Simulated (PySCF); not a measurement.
C4H9BO2 (SMILES CB1C[C@H](CO)O1), singlet, geometry from GFN2-xTB, with bond 12-3 at 1.3 times its length. Base run: PBE0/STO-3G (PySCF).

PySCF was given this input:
```python
from pyscf import gto, scf, dft

mol = gto.Mole()
mol.atom = '''
    C     2.89767737    0.66343032    0.25323009
    B     1.42353474    0.18783267   -0.02006234
    C     0.22904389    0.52413886   -1.02558385
    C    -0.43392485   -0.59702124   -0.19768611
    C    -1.66262613   -0.19346203    0.61246294
    O    -2.79302405   -0.01239695   -0.20203602
    O     0.71745616   -0.77765823    0.63561987
    H     3.34612797    0.13469948    1.08892452
    H     2.93309172    1.72883757    0.46981772
    H     3.52606954    0.50559648   -0.62061080
    H    -0.26921341    1.48746581   -0.93267690
    H     0.36860171    0.22382056   -2.39934867
    H    -0.63969279   -1.51490850   -0.75789737
    H    -1.91793102   -0.98584673    1.31954273
    H    -1.43132505    0.71995081    1.18114339
    H    -2.57767502    0.62984269   -0.88881476
'''
mol.basis = 'sto-3g'
mol.verbose = 4
mol.build()

mf = dft.RKS(mol)
mf.xc = 'pbe0'
mf.kernel()
mf.analyze()
```

Variants of this job, named by their change:

| change | ΔE vs base (mEh) | SCF cycles |
|---|---|---|
| base | 0.000 | 10 |
| conv_tol = 1e-4 | 0.000 | 6 |
| conv_tol_grad = 1e-7 | 0.000 | 13 |
| diis_space = 4 | 0.000 | 10 |
| level_shift = 0.1 (with mf.max_cycle = 100) | 0.000 | 10 |
| solver = newton; init_guess = 1e | 0.000 | - |
| init_guess = 1e | 0.000 | 19 |
| diis = off; damp = 0.6 (with mf.diis_start_cycle = 200; with mf.max_cycle = 150) | 0.000 | 19 |
| init_guess = huckel | 0.000 | 17 |
| level_shift = 1.0 (with mf.max_cycle = 100) | 0.000 | 30 |
| init_guess = vsap | 0.000 | 10 |
| diis_space = 20 | 0.000 | 10 |
| init_guess = atom | 0.000 | 9 |
